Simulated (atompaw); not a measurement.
## iodine (I): PAW (atompaw) pseudisation with PBEsol, scalar-relativistic reference atom.

The input file (atompaw 4.2.0.5):

```
I 53
GGA-PBESOL scalarrelativistic loggrid 1500 logderivrange -15 5 501
5 5 4 0 0 0
5 1 5
0 0 0
c
c
c
v
v
c
c
v
v
c
v
2
1.45 1.30 1.15 0.80
n
n
y
-1.95
n
custom rrkj gramschmidtortho sinc
bessel
1.00
1.45
1.10
1.15
1.45
1.45
PWSCFOUT
UPFDX 0.0125d0 UPFXMIN -7.d0 UPFZMESH 53.d0
END
```

Command:

```bash
atompaw < I.input > I.log
```

Output (summary file):

```
Completed calculations for I (AE)

 Exchange-correlation type: GGA, Perdew-Burke-Ernzerhof modified (PBEsol)

 Radial integration grid is logarithmic
 r0 =   1.6479931E-04 h =   8.7343635E-03   n =      1500 rmax =   8.0000000E+01

 Scalar relativistic calculation

 AEatom converged in  31 iterations
   nz     =  53.00
   delta  =       1.661836313905E-15

 All Electron Orbital energies:
  n  l      occupancy      energy
  1  0      2.0000000E+00 -2.4231524E+03
  2  0      2.0000000E+00 -3.7440332E+02
  3  0      2.0000000E+00 -7.5548003E+01
  4  0      2.0000000E+00 -1.3254031E+01
  5  0      2.0000000E+00 -1.2824411E+00
  2  1      6.0000000E+00 -3.3609093E+02
  3  1      6.0000000E+00 -6.3134839E+01
  4  1      6.0000000E+00 -9.3621509E+00
  5  1      5.0000000E+00 -5.2167146E-01
  3  2      1.0000000E+01 -4.4533145E+01
  4  2      1.0000000E+01 -3.6903497E+00

 Total energy
   Total                    :   -14226.85255536425393

 ---
 Completed calculations for I (SC)

 Exchange-correlation type: GGA, Perdew-Burke-Ernzerhof modified (PBEsol)

 Radial integration grid is logarithmic
 r0 =   1.6479931E-04 h =   8.7343635E-03   n =      1500 rmax =   8.0000000E+01

 Scalar relativistic calculation

 SCatom converged in   4 iterations
   nz     =  53.00
   delta  =       9.822695627003E-16

 Valence Electron Orbital energies:
  n  l      occupancy      energy
   4  0      2.0000000E+00 -1.3254031E+01
   5  0      2.0000000E+00 -1.2824411E+00
   4  1      6.0000000E+00 -9.3621509E+00
   5  1      5.0000000E+00 -5.2167146E-01
   4  2      1.0000000E+01 -3.6903497E+00

 Total energy
   Total                    :   -14226.85255536217301
   Valence                  :     -897.00171327094449

 PAW parameters:
       lmax =            2
         rc =    1.4518554596766402
        irc =         1041
   rc_shape =    1.3073699680444666
    rc_vloc =    1.1568721914175781
    rc_core =   0.80156723707145694
   Vloc: truncated form - Vps(r)=A.sin(qr)/r for r<rc
   Projector type: RRKJ pseudization + Gram-Schmidt ortho.
   Sinc^2 compensation charge shape zeroed at   1.3074E+00

 Number of basis functions     6
 No.   n  nodes  l      Energy         Cp coeff         Occ
  1    4    3    0   -0.1325403E+02  0.1000000E+01  0.2000000E+01
  2    5    4    0   -0.1282441E+01  0.1204449E+01  0.2000000E+01
  3    4    2    1   -0.9362151E+01  0.1000000E+01  0.6000000E+01
  4    5    3    1   -0.5216715E+00  0.5080864E+00  0.5000000E+01
  5    4    1    2   -0.3690350E+01  0.1000000E+01  0.1000000E+02
  6  999    2    2   -0.1950000E+01  0.1663698E+00  0.0000000E+00

 Eigenvalues of overlap operator (in the basis of projectors):
    1        5.85045117E-02
    2        2.46443026E-01
    3        3.25487459E-01
    4        3.22340079E+00
    5        1.46442710E+01
    6        3.70304497E+01

 Orbital leakage outside PAW augmentation regions
   orb  is_core?  %out_of_sphere
   1 0    T           0.00
   2 0    T           0.00
   3 0    T           0.00
   4 0    F           0.98
   5 0    F          78.97
   2 1    T           0.00
   3 1    T           0.00
   4 1    F           2.22
   5 1    F          90.22
   3 2    T           0.00
   4 2    F           8.57

 Summary of PAW energies
   Total valence energy     :   -897.00174650441704
   Smooth energy            :    279.12015604047753
   One center               :  -1176.12190254489451
   Smooth kinetic           :    177.58294451867656
   Vloc energy              :     62.76100064308440
   Smooth exch-corr         :    -45.56677739748475
   One-center xc            :   -310.46082070227999
```

The run took about 7.1 s on one core of a shared server CPU.
